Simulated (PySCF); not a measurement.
C2H5ClGaN, neutral, multiplicity 1. Atoms are numbered in the order given.

```xyz
10

Ga     0.7234     0.9434     0.0000
H      1.4150     1.1033     1.4074
H      1.4150     1.1033    -1.4074
Cl    -1.4337     1.4489     0.0000
C     -0.4187    -3.6625     0.0000
C      0.0543    -2.2919     0.0000
N      0.4198    -1.1855     0.0000
H     -1.5270    -3.6733     0.0000
H     -0.0540    -4.1924    -0.9021
H     -0.0540    -4.1924     0.9021
```

Geometry optimised at PBE-D3(BJ)/def2-SVP. The structure was generated by enumeration; whether it is a known compound was not checked.

Computed with PBE/def2-TZVP (PySCF).

ESP charges are fitted to the potential on shells at 1.4 to 2.0 van der Waals radii. Atomic charges (e):

| atom | ESP fit | meta-Löwdin | Mulliken | IAO | Löwdin |
|---|---|---|---|---|---|
| Ga1 | 0.41 | (withheld) | 0.28 | 0.40 | -0.22 |
| H2 | -0.15 | -0.07 | -0.09 | -0.14 | -0.09 |
| H3 | -0.15 | -0.07 | -0.09 | -0.14 | -0.09 |
| Cl4 | -0.35 | (withheld) | -0.36 | -0.38 | 0.05 |
| C5 | -0.65 | -0.36 | -0.25 | -0.46 | -0.25 |
| C6 | 0.47 | (withheld) | -0.07 | 0.23 | -0.11 |
| N7 | -0.31 | -0.09 | 0.04 | -0.13 | 0.21 |
| H8 | 0.25 | 0.18 | 0.18 | 0.21 | 0.17 |
| H9 | 0.24 | 0.17 | 0.18 | 0.21 | 0.17 |
| H10 | 0.24 | 0.17 | 0.18 | 0.21 | 0.17 |

### Question
Complete the blanks. (Estimate from the structure and the level; the computed values follow.)

### Answer

- Ga1, meta-Löwdin: 0.24
- Cl4, meta-Löwdin: -0.37
- C6, meta-Löwdin: 0.20
